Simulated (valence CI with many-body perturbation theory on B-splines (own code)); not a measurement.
# Rg XXXIX: what the settings do

Computed by configuration interaction combined with many-body perturbation theory (CI+MBPT): five valence electrons over a frozen Dirac-Fock core [Xe] 4f14, radial functions for each j: 6 s, 6 p, 5 d, 5 f, 1 g, with the one-electron correlation potential Σ1 (screened to all orders), the two-electron term Σ2, the three-electron term Σ3, Breit, model QED; selected single and double excitations, second order for the rest, scaled by the run's own slope (own B-spline code, finite nucleus).

The last digits are not significant, and no measured levels were compared; by estimate large intervals hold to a few tenths of a per cent, small ones and those within an open d or f shell to about a per cent. Only levels of the ground parity were solved; by the run's estimate the other parity begins above the list, which can be wrong where configurations are misplaced. The start configuration was taken from a lighter ion of the sequence.

The reference run has the lowest level (5d3/2^4 5d5/2) J=5/2 and an ionisation energy of 1348.53 eV. Its largest variational space holds 10000 state functions.

Levels are named by their leading jj configuration (3d3/2^4 stands for four electrons in 3d with j = 3/2), which in mixed levels can hold well under half, so a name can repeat and another be missing. Letters in brackets count levels of one name in rising energy.

Changed runs:
A. scale of Σ1 1 → 0
B. factor on the speed of light 1 → 10; QED terms on → off
C. Breit term on → off; QED terms on → off
D. start configuration 5d5 → 5s5 (bad on purpose)

Excitation energies of the reference run in cm⁻¹, and shifts in cm⁻¹:

```tsv
Level	Reference	A	C
(5d3/2^3 5d5/2^2) J=5/2 [a]	264820	-2212	+3315
(5d3/2^3 5d5/2^2) J=7/2 [a]	294306	-2203	+3498
(5d3/2^3 5d5/2^2) J=3/2 [a]	298432	-2203	+3222
(5d3/2^3 5d5/2^2) J=11/2	301993	-2302	+3869
(5d3/2^3 5d5/2^2) J=9/2	313337	-2220	+3704
(5d3/2^3 5d5/2^2) J=5/2 [b]	322283	-2226	+3501
(5d3/2^3 5d5/2^2) J=7/2 [b]	332683	-2219	+3531
(5d3/2^3 5d5/2^2) J=1/2	332730	-2253	+3339
(5d3/2^3 5d5/2^2) J=3/2 [b]	378982	-2250	+3223
(5d3/2^2 5d5/2^3) J=5/2 [a]	555938	-4390	+6560
(5d3/2^2 5d5/2^3) J=7/2 [a]	579699	-4413	+6818
(5d3/2^2 5d5/2^3) J=11/2	584701	-4429	+7169
Ionisation energy (eV)	1348.53	-2.36	+0.64
```

Run B ends with another lowest level, (5d3/2^2 5d5/2^3) J=5/2, and an ionisation energy of 1369.04 eV.

Run D: It gave no result: a shell was given more electrons than it holds. The program said: "a valence shell holds more than 4l+2 electrons".

Time and hardware: 4 of the runs behind this took 72 to 78 s of wall time each, on one thread of Intel Xeon Platinum 8559C (Emerald Rapids). The hosts were shared, so the times are rough.
